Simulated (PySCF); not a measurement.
**MP2, SCS-MP2 and SOS-MP2 from spin components**

System: C₂H₉AlO₄Si (SMILES [CH3][Al]([CH3])[O][Si](O)(O)O), singlet, at a GFN2-xTB geometry (such geometries of metal compounds can be far from the true shape). Level: MP2/STO-3G in PySCF. Sums are taken with unrounded values, so a last digit can differ.

Here is a job for PySCF.
```python
from pyscf import gto, scf, mp

mol = gto.M(
    atom='''
Al   -0.083611    1.590593    0.930559
C     1.117525    3.024282    0.232748
H     2.164347    2.704985    0.241677
H     1.055640    3.950471    0.806066
H     0.882546    3.269118   -0.807794
C    -1.342096    1.627219    2.478961
H    -2.362704    1.383786    2.167924
H    -1.375904    2.596334    2.978950
H    -1.068800    0.881995    3.232295
O    -0.025803    0.139643    0.090612
Si    0.062616   -1.264324   -0.737812
O     1.219612   -2.207047   -0.106196
O     0.410283   -0.967273   -2.292212
O    -1.347680   -2.058223   -0.662546
H     1.045293   -2.635772    0.725870
H     1.264354   -0.600378   -2.499717
H    -2.098316   -1.693509   -1.120698
''',
    basis='sto-3g',
    charge=0,
    spin=0,
    verbose=4,
)

mf = scf.RHF(mol)
mf.kernel()

pt = mp.MP2(mf)
pt.kernel()
print('E(MP2) = %.10f' % pt.e_tot)
```

It gave an SCF energy of -900.213188 Eh, a same-spin correlation energy of -0.047588 Eh and an opposite-spin one of -0.256030 Eh.

Task: Work out the MP2, SCS-MP2 (6/5 and 1/3) and SOS-MP2 (1.3 and 0) correlation and total energies.

Result: MP2: -0.256030 + (-0.047588) = -0.303618 Eh, total -900.516806 Eh, as the program printed. SCS-MP2: 1.2 × (-0.256030) + (-0.047588)/3 = -0.323099 Eh, total -900.536287 Eh. SOS-MP2: 1.3 × (-0.256030) = -0.332839 Eh, total -900.546027 Eh. Opposite spins carry 84 % of the MP2 correlation; same-spin pairs are already kept apart by exchange.
